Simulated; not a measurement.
Al(CN)3 (AlC₃N₃). Total charge 0; singlet. Geometry PBE-D4/def2-SVP, basis def2-TZVP.

```xyz
7

Al    0.0006    0.0006    0.0012
C    -1.1048    1.2081   -0.9985
N    -1.7798    1.9452   -1.6168
C     0.5366    0.4461    1.7882
N     0.8624    0.7197    2.8837
C     0.5693   -1.6529   -0.7875
N     0.9158   -2.6668   -1.2703
```

| run | HOMO (eV) | LUMO (eV) |
| --- | --- | --- |
| A | -10.65 | -3.99 |
| B | -9.40 | -5.07 |
| C | -9.22 | -4.74 |
| D | -9.15 | -4.60 |
| E | -9.59 | -4.57 |

**Question.** The runs used LDA (SPW92), PBE, PBE0, r2SCAN, revPBE. Estimate which is which.

**Answer.** A PBE0 (25 % exact exchange); B LDA (SPW92) (0 % exact exchange); C PBE (0 % exact exchange); D revPBE (0 % exact exchange); E r2SCAN (0 % exact exchange). Exact exchange lowers occupied and raises empty levels; among semilocal functionals meta-GGAs tend to open the gap a little, and such runs are hard to tell apart. The gap grows from 4.33 eV (LDA (SPW92)) to 6.66 eV (PBE0).

Cost: 5 timed runs behind this (inputs of 7 atoms) took 1.1 to 3.5 s of wall time each (median 2.1 s), on 4 threads of Arm Neoverse V1. Among them: PBE-D4/def2-TZVP single point, 2.1 s. The hosts were shared with other jobs. The program was a development build.
